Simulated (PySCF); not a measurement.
Predicted microwave data (PBE0/pcSseg-1 in PySCF (dipole) on a GFN2-xTB geometry, gas phase) for one isomer of C8H13PSi:

| Property | Result |
| --- | --- |
| Rotational constants | A = 1747, B = 589.8, C = 515.4 MHz |
| Dipole components | \|μa\| = 1.46 D, \|μb\| = 1.20 D, \|μc\| = 0.00 D |
| Inertial defect | -165.61 u·Å² |
| κ | -0.88 |

**Question.** Which candidate fits, each taken in the one conformer that was computed?
A. `C[Si](C)(C)c1ccpcc1`
B. `C[Si](C)(C)c1cccpc1`
C. `C[Si](C)(C)C1=CC=CC=P1`

**Answer.** B. It is C[Si](C)(C)c1cccpc1, an asymmetric top, point group Cs. The candidates at the same level (rigid rotor, commonest isotopes):

| SMILES | A (MHz) | B (MHz) | C (MHz) | μa (D) | μb (D) | μc (D) | Δ (u·Å²) | point group | rotor |
| --- | --- | --- | --- | --- | --- | --- | --- | --- | --- |
| C[Si](C)(C)c1ccccp1 | 1686 | 666.0 | 565.3 | 0.29 | 1.52 | 0.00 | -164.69 | Cs | asymmetric top |
| C[Si](C)(C)c1ccpcc1 | 1935 | 545.2 | 494.1 | 1.98 | 0.05 | 0.00 | -165.22 | Cs | near-prolate asymmetric top |
| C[Si](C)(C)c1cccpc1 | 1747 | 589.8 | 515.4 | 1.46 | 1.20 | 0.00 | -165.61 | Cs | asymmetric top |

`C[Si](C)(C)c1ccccp1` has B 13 % too high; `C[Si](C)(C)c1ccpcc1` has A 11 % too high. In the right answer the mirror of this Cs structure is the ab plane, so μc vanishes by symmetry. No structure here is proved a minimum.

Conformer computed: `[CH3:1][Si:2]([CH3:3])([CH3:4])[c:5]1[cH:6][cH:7][cH:8][p:9][cH:10]1`: C1–Si2–C5–C6 -60°.

Timing: 3 timed runs behind this (PBE0/pcSseg-1 NMR shielding; inputs of 23 atoms) took 63 s to 2.8 min of wall time each, on one thread of Arm Neoverse V2 (where recorded). Some hosts were shared with other jobs.
